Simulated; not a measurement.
Task: Np10+, 83 electrons, occupied as [Hg] 5f1 6p2 (the NIST ground configuration). Method: scalar-relativistic Kohn-Sham, SCAN, spin-unpolarised, spherical densities, finite nucleus; meta-GGA in the generalised Kohn-Sham scheme; Fermi nuclear charge, rms radius 5.7436 fm; computed with a radial shooting solver on a logarithmic mesh with Libxc functionals. Some entries of the table are withheld. Estimate them.

| orbital | occ. | eigenvalue (hartree) | <1/r> (bohr^-1) |
|---|---|---|---|
| 1s | 2 | -4384.249 | 125.0 |
| 2s | 2 | -829.0083 | 29.50 |
| 2p | 6 | -687.3494 | 24.49 |
| 3s | 2 | -214.7816 | 10.87 |
| 3p | 6 | -175.3949 | (1) |
| 3d | 10 | -141.6007 | 8.760 |
| 4s | 2 | -59.45370 | 4.743 |
| 4p | 6 | -46.53760 | 4.170 |
| 4d | 10 | -33.64704 | 3.765 |
| 4f | 14 | -20.11237 | 3.422 |
| 5s | 2 | -17.43787 | 2.147 |
| 5p | 6 | -13.39548 | 1.865 |
| 5d | 10 | -9.09799 | 1.576 |
| 6s | 2 | -6.56597 | 1.015 |
| 6p | 2 | (2) | 0.8803 |
| 5f | 1 | -5.03185 | 1.178 |

Result: 
(1) 3p <1/r> (bohr^-1): 9.464
(2) 6p eigenvalue (hartree): -5.33303

The run behind this needed 0.2 s of wall time on one thread (processor not recorded).
